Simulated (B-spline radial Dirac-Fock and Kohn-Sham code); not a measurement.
Level of theory: multi-electron Dirac-Fock with separately optimised hole states, Breit and Lamb-shift corrections added in first order; a B-spline atomic structure program. Free neutral atoms.

Question: Order these X-ray lines by photon energy, lowest first.
A. Md Lβ3
B. Am Lβ3
C. Ra Lγ2
D. Ir Lβ7
E. Lr Lβ3
F. Th Lβ2

Answer: D (11115.6 eV), F (15618.8 eV), C (18174.4 eV), B (19104.3 eV), A (22834.7 eV), E (24221.8 eV).

Values without a named source are computed, but for edge energies of neutral atoms, which are taken from tables.
